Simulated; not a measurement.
Values are calculated unless marked as measured or tabulated.
Species: Pu4+. Configuration: [Xe] 4f14 5d10 5f4 6s1 6p6 6d1 (not the ground configuration). Code: a radial shooting solver on a logarithmic mesh with Libxc functionals. Model: Dirac Kohn-Sham, PBEsol, spin-unpolarised, spherical densities, finite nucleus; open shells fill j = l - 1/2 first; Fermi nuclear charge, rms radius 5.8948 fm.

Radial electron density D(r) = 4 pi r^2 rho(r):

```
   r/bohr * D(r) (the largest magnitude, 183, reaches the edge; | marks zero)
 0.002078 |                 *
 0.002794 |                        *
 0.003786 |                               *
 0.005132 |                                      *
 0.006955 |                                           *
  0.00935 |                                           *
  0.01267 |                                        *
  0.01717 |                                      *
  0.02309 |                                         *
  0.03129 |                                                  *
  0.04241 |                                                      *
  0.05748 |                                               *
  0.07728 |                                            *
   0.1047 |                                                    *
   0.1419 |                                               *
   0.1908 |                                 *
   0.2586 |                                     *
   0.3505 |                               *
   0.4751 |               *
   0.6387 |            *
   0.8656 |        *
    1.173 |    *
    1.577 |  *
    2.138 |*
    2.897 *
    3.926 *
    5.279 *
```

D(r) has 4 maxima, at r = 0.00849, 0.0407, 0.114, 0.282 bohr, and minima at 0.0176, 0.0719, 0.202 bohr, inside which lie 2.09, 10.88, 30.19 electrons.

Run time: the run behind this took 0.29 s (wall time) on one thread (processor not recorded).
